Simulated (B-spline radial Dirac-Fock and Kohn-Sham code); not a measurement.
## Ionisation of each subshell: Am

System: atomic americium in the configuration [Rn] 5f7 6d2 (an excited configuration); nuclear rms radius 5.9048 fm (A = 243).

Input of the calculation (task.json; shells as n, l, electrons):

```json
{"items": [{
  "Z": 95,
  "q": 0,
  "cfg": [[1, 0, 2], [2, 0, 2], [2, 1, 6], [3, 0, 2], [3, 1, 6], [3, 2, 10], [4, 0, 2], [4, 1, 6], [4, 2, 10], [4, 3, 14], [5, 0, 2], [5, 1, 6], [5, 2, 10], [5, 3, 7], [6, 0, 2], [6, 1, 6], [6, 2, 2]],
  "A": 243,
  "rrms": 5.9048,
  "do": ["binding"]
}]}
```

Run with: `python xray_run.py task.json out`

The computed values come from a radial finite-basis atomic code: Dirac-Fock energy differences between relaxed states, corrected for Breit and QED terms. Correlation and solid-state effects are left out. Energies are counted from the vacuum level.

All terms are in eV, carry their sign (relaxation lowers the binding energy) and add up to the binding energy; ⟨r⟩ is the mean radius of the orbital in the initial state.

| subshell | −ε (Koopmans) | relaxation | Breit | self-energy | vacuum polarisation | binding energy | ⟨r⟩ (bohr) |
| --- | --- | --- | --- | --- | --- | --- | --- |
| 1s | 125907.3 | -111.72 | -537.06 | -389.38 | 101.90 | 124971.0 | 0.013 |
| 2s | 23999.3 | -68.72 | -67.76 | -65.09 | 16.51 | 23814.3 | 0.054 |
| 2p1/2 | 23143.2 | -74.75 | -112.21 | -6.75 | 2.18 | 22951.6 | 0.043 |
| 2p3/2 | 18643.9 | -68.05 | -58.36 | -6.05 | -0.48 | 18510.9 | 0.054 |
| 3s | 6207.3 | -41.08 | -13.59 | -15.31 | 3.89 | 6141.2 | 0.140 |
| 3p1/2 | 5817.6 | -42.76 | -22.89 | -2.00 | 0.57 | 5750.5 | 0.131 |
| 3p3/2 | 4761.9 | -39.04 | -11.10 | -1.64 | -0.15 | 4710.0 | 0.150 |
| 3d3/2 | 4152.4 | -42.87 | -9.95 | 0.93 | -0.17 | 4100.3 | 0.130 |
| 3d5/2 | 3943.6 | -41.67 | -6.58 | 0.40 | -0.15 | 3895.6 | 0.135 |
| 4s | 1656.9 | -21.60 | -3.18 | -4.13 | 1.06 | 1629.0 | 0.304 |
| 4p1/2 | 1478.2 | -21.80 | -5.47 | -0.47 | 0.15 | 1450.6 | 0.302 |
| 4p3/2 | 1195.0 | -19.82 | -2.26 | -0.38 | -0.05 | 1172.5 | 0.337 |
| 4d3/2 | 910.9 | -20.16 | -1.71 | 0.27 | -0.05 | 889.2 | 0.333 |
| 4d5/2 | 859.0 | -19.59 | -0.89 | 0.14 | -0.05 | 838.7 | 0.344 |
| 4f5/2 | 484.3 | -20.57 | -0.08 | 0.24 | -0.04 | 463.9 | 0.331 |
| 4f7/2 | 470.6 | -20.25 | 0.29 | 0.19 | -0.04 | 450.8 | 0.336 |
| 5s | 386.5 | -11.05 | -0.73 | -1.05 | 0.27 | 374.0 | 0.631 |
| 5p1/2 | 313.2 | -10.69 | -1.21 | -0.10 | 0.03 | 301.2 | 0.654 |
| 5p3/2 | 244.0 | -9.56 | -0.42 | -0.08 | -0.01 | 234.0 | 0.730 |
| 5d3/2 | 133.4 | -8.60 | -0.22 | 0.07 | -0.01 | 124.7 | 0.812 |
| 5d5/2 | 122.8 | -8.24 | -0.06 | 0.04 | -0.01 | 114.5 | 0.840 |
| 5f | 7.74 | -5.00 | 0.08 | 0.02 | 0.00 | 2.83 | 1.358 |
| 6s | 60.41 | -4.22 | -0.14 | -0.22 | 0.06 | 55.89 | 1.418 |
| 6p1/2 | 37.12 | -3.66 | -0.19 | -0.02 | 0.01 | 33.25 | 1.574 |
| 6p3/2 | 25.46 | -2.91 | -0.05 | -0.01 | 0.00 | 22.48 | 1.833 |
| 6d | 2.78 | -0.50 | 0.00 | 0.00 | 0.00 | 2.28 | 4.455 |

For the deepest level, K (1s), the Breit terms make up -0.430 % of the binding energy, QED -0.230 % and orbital relaxation -0.089 %.

Spin-orbit splittings: 2p 4440.7 eV, 3p 1040.5 eV, 3d 204.7 eV, 4p 278.0 eV, 4d 50.60 eV, 4f 13.09 eV, 5p 67.24 eV, 5d 10.13 eV.
